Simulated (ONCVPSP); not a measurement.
**Before and after: ONCV potential for Bk (Z = 97)**

```
Element                 : berkelium (Bk)
Generator               : ONCVPSP 4.0.1
Type                    : optimised norm-conserving Vanderbilt (ONCV)
Functional              : Wu-Cohen
Relativity              : scalar-relativistic
Frozen core             : [Xe] 4f14 5d10
Valence charge          : 19
Reference configuration : 5f9 6s2 6p6 (charge +2)
Partial waves           : 6s: rc 1.40 bohr, ncon 5, nbas 8, qcut 3.8 1/bohr, 3 projectors, debl 3 Ha; 6p: rc 2.10 bohr, ncon 4, nbas 7, qcut 6.5 1/bohr, 3 projectors, debl 2.9 Ha; d scattering state at 0.07 Ha: rc 1.75 bohr, ncon 4, nbas 7, qcut 4.9 1/bohr, 2 projectors, debl 0.6 Ha; 5f: rc 1.15 bohr, ncon 4, nbas 7, qcut 9.8 1/bohr, 2 projectors, debl 1.8 Ha
Local potential         : polynomial inside 1.15 bohr (lpopt 5, dvloc0 -1 Ha)
Core correction         : polynomial model core, fcfact 0.7
```

In the d channel the program set the typed energies aside and used 0.050, 0.650 Ha.

Change: local potential polynomial inside 1.15 bohr (lpopt 5, dvloc0 1.5 Ha).

Cutoffs: the cutoffs (Ha) at which the residual kinetic energy of the hardest occupied pseudo-wave falls to 1 and 0.1 mHa per electron; they do not see the model core or the augmentation charge, which bear on the density cutoff. Errors are all-electron minus pseudo energies relative to the spin-unpolarised reference configuration.

What does the change do?

The potential gets neither clearly harder nor softer (136 Ha and 159 Ha → 136 Ha and 159 Ha); both files keep a bound ghost (s); the lowest positive-energy flag moves from s at 10.5 eV to s at 49.4 eV; the errors of the 4 common tests hardly move.

| quantity | base | changed |
| --- | --- | --- |
| cutoff, loose | 136 Ha | 136 Ha |
| cutoff, tight | 159 Ha | 159 Ha |
| bound ghosts | s | s |
| GHOST(+) flags under 300 eV | s at 10.5 eV, d at 61.8 eV, p at 98.0 eV | s at 49.4 eV, d at 76.2 eV, p at 140.2 eV |
| error for 5f9 6s2 6p6 7s2, meV [ΔE -18.57 eV] | +14 | +13 |
| error for 5f9 6s2 6p6 7s1, meV [ΔE -12.05 eV] | +8.6 | +8.5 |
| error for 5f8 6s2 6p6, meV [ΔE 24.62 eV] | +21 | +21 |
| error for 5f9 6s2 6p6 6d1, meV [ΔE -9.35 eV] | +1.4 | +1.1 |
| s: phases at 1.42 bohr within 0.05 rad from the reference energy up to (Ha; the scan ends near 5) | to the end of the scan | to the end of the scan |
| p: phases at 2.13 bohr within 0.05 rad from the reference energy up to (Ha; the scan ends near 5) | to the end of the scan | to the end of the scan |
| d: phases at 1.77 bohr within 0.05 rad from the reference energy up to (Ha; the scan ends near 5) | 2.2 | 2.6 |
| f: phases at 1.17 bohr within 0.05 rad from the reference energy up to (Ha; the scan ends near 5) | to the end of the scan | to the end of the scan |
| rms error of d²Exc/dni dnj with the model core, mHa | 0.74 | 0.74 |

 A true bound ghost makes a file unfit for plane-wave use even where its test errors are small: the radial tests pick states by their node count and pass the ghost by.

Timing: of two timed runs behind this, the shorter took 12 s of wall time and the longer 15 s, on one thread (processor not recorded).
